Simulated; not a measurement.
Es22+, configuration [Xe] 4f14 5d9.

Calculated with a radial shooting solver on a logarithmic mesh with Libxc functionals: Dirac Kohn-Sham, exchange-only PBE, spin-unpolarised, spherical densities, finite nucleus; open shells fill j = l - 1/2 first; Fermi nuclear charge, rms radius 5.85 fm (estimated from 0.836 A^(1/3) + 0.57 fm).

Energy parts (hartree):
| part | energy |
|---|---|
| total | -33800.6562 |
| kinetic | 43245.1306 |
| electron-nucleus | -87485.0580 |
| Hartree | 10963.3919 |
| exchange | -524.1207 |

Orbitals (lengths in bohr, moments of r in powers of bohr; r(max) is where P^2 peaks; r(90%) holds 90 % of the orbital's charge):
orbital  occ.  eigenvalue (hartree)       <r^4>      <r^2>  r(90%)    r(max)
1s1/2       2             -5111.983   1.315e-07  0.0002116  0.0228  0.007067
2s1/2       2             -997.6836  0.00001713   0.003076  0.0801   0.04325
2p1/2       2             -966.5610   9.523e-06   0.002077  0.0689   0.03013
2p3/2       4             -762.6399  0.00002060   0.003233  0.0838   0.04002
3s1/2       2             -271.6246   0.0006073    0.01995   0.195    0.1226
3p1/2       2             -257.0879   0.0005061    0.01775   0.187    0.1129
3p3/2       4             -209.1757   0.0008848    0.02377   0.214    0.1323
3d3/2       4             -186.2239   0.0005488    0.01766   0.191    0.1011
3d5/2       6             -176.9456   0.0006404    0.01924   0.198    0.1062
4s1/2       2             -85.57916     0.01178    0.09078   0.406    0.2716
4p1/2       2             -78.81503     0.01172    0.08951   0.406    0.2667
4p3/2       4             -65.78669     0.01916     0.1150   0.459    0.3033
4d3/2       4             -55.07697     0.01912     0.1119   0.461    0.2898
4d5/2       6             -52.74137     0.02175     0.1196   0.476    0.3000
4f5/2       6             -38.66686     0.01995     0.1077   0.467    0.2502
4f7/2       8             -38.01645     0.02118     0.1112   0.474    0.2545
5s1/2       2             -33.09894      0.1749     0.3568   0.793    0.5487
5p1/2       2             -30.24960      0.1959     0.3754   0.817    0.5585
5p3/2       4             -26.61962      0.3007     0.4668   0.909    0.6261
5d3/2       4             -22.29079      0.3901     0.5257   0.974    0.6537
5d5/2       5             -21.68712      0.4330     0.5546   0.999    0.6727

The highest occupied level is 5d5/2 at -590.14 eV. For comparison, the ionisation energy in NIST's Atomic Spectra Database is 606 eV (theoretical). In exact Kohn-Sham theory the highest level is minus the ionisation energy, but local and semilocal functionals leave it too shallow, through self-interaction and a potential that decays too fast; potentials with the right tail come closer. Summed over all electrons, <r^2> = 12.11 bohr^2, which gives a Langevin (diamagnetic) susceptibility term of -9.59 x 10^-6 cm^3/mol. The electron density at the nucleus is 1.12e+07 e/bohr^3.

Beside tabulated values, note that spin-unpolarised runs miss the spin-polarisation part of the exchange energy of open shells.

Timing: the calculation behind this took 0.16 s on one thread (processor not recorded).
